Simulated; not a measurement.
All-electron atom: Rf2+ in [Rn] 5f14 7s2. Method: Dirac Kohn-Sham, PW91, spin-unpolarised, spherical densities, finite nucleus; Fermi nuclear charge, rms radius 5.95 fm (estimated from 0.836 A^(1/3) + 0.57 fm); computed with a radial shooting solver on a logarithmic mesh with Libxc functionals.

X-ray form factor f0, the Fourier transform of the density (f0(0) = 102):

| sin(theta)/lambda (1/angstrom) | f0 (electrons) |
|---|---|
| 0.05 | 100.902 |
| 0.1 | 97.939 |
| 0.15 | 93.830 |
| 0.2 | 89.212 |
| 0.25 | 84.457 |
| 0.3 | 79.758 |
| 0.4 | 70.964 |
| 0.5 | 63.393 |
| 0.6 | 57.137 |
| 0.8 | 47.732 |
| 1 | 41.012 |
| 1.25 | 34.726 |
| 1.5 | 29.717 |
| 2 | 21.915 |

Run time: the calculation behind this took 0.19 s on one thread of Arm Neoverse V2. The host was shared, so the time is rough.
